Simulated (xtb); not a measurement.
C₃H₈ClSi, doublet, at a GFN2-xTB geometry; GFN2-xTB with ALPB(water) (xtb).

This input is right and runs as meant.

The xtb input:
```
$ xtb mol.xyz --gfn 2 --chrg 0 --uhf 1 --alpb water --json

# file mol.xyz
13

C     -0.70584325     1.70340527    -0.82508452
Si    -0.09463673     0.04094741    -0.30697374
C      1.45040532    -0.48913705    -1.30131529
C     -1.43449923    -1.30658142    -0.52096936
Cl     0.41693889     0.12177942     1.66897369
H     -0.76081437     2.54021788    -0.15171481
H     -1.03515054     1.90823411    -1.82795246
H      2.27077492     0.20649700    -1.15373599
H      1.79263419    -1.47424205    -0.99730754
H      1.23235521    -0.52517622    -2.36360615
H     -1.05909208    -2.28228528    -0.22593610
H     -2.30914169    -1.09123296     0.08509850
H     -1.75498966    -1.37164729    -1.55555086
```

It converges to -16.72838 Eh.

Edit:
```diff
-H      1.79263419    -1.47424205    -0.99730754
+H     1.79263419   -1.47424205
```

Task: What happens when this is run?

Result: The z coordinate of atom 9 was lost. The program stops before any SCF cycle: `-1- Error: Could not parse coordinates from xyz file`.

Edit:
```diff
-$ xtb mol.xyz --gfn 2 --chrg 0 --uhf 1 --alpb water --json
+$ xtb mol.xyz --gfn 2 --chrg 0 --uhf 1 --alpb dmo --json
```

Task: What does the program do after this edit?

Result: The solvent name is misspelt. The program stops before any SCF cycle: `-1- solv_model_loadInternalParam: solvent: 'dmo' is not parametrized`.

Edit:
```diff
-$ xtb mol.xyz --gfn 2 --chrg 0 --uhf 1 --alpb water --json
+$ xtb mol.xyz --gfn 2 --chrg 0 --uhf 2 --alpb water --json
```

Task: What happens when this is run?

Result: --uhf was given the multiplicity, not the number of unpaired electrons. The program accepts it and gives the same energy as the correct input, -16.72838 Eh, so here the slip does no harm.

Edit:
```diff
-H     -1.75498966    -1.37164729    -1.55555086
+H    -1.53064636   -1.32610118   -0.83134381
```

Task: Predict the outcome of the edited job.

Result: Atom 13 was placed far too close to atom 4. The run ends without an error, but with the wrong result: -13.32463 Eh against -16.72838 Eh for the correct input (3.40 Eh). Signs: gap 5.10 eV in place of 5.17 eV; gradient norm 17.387 Eh/bohr in place of 0.015 Eh/bohr.
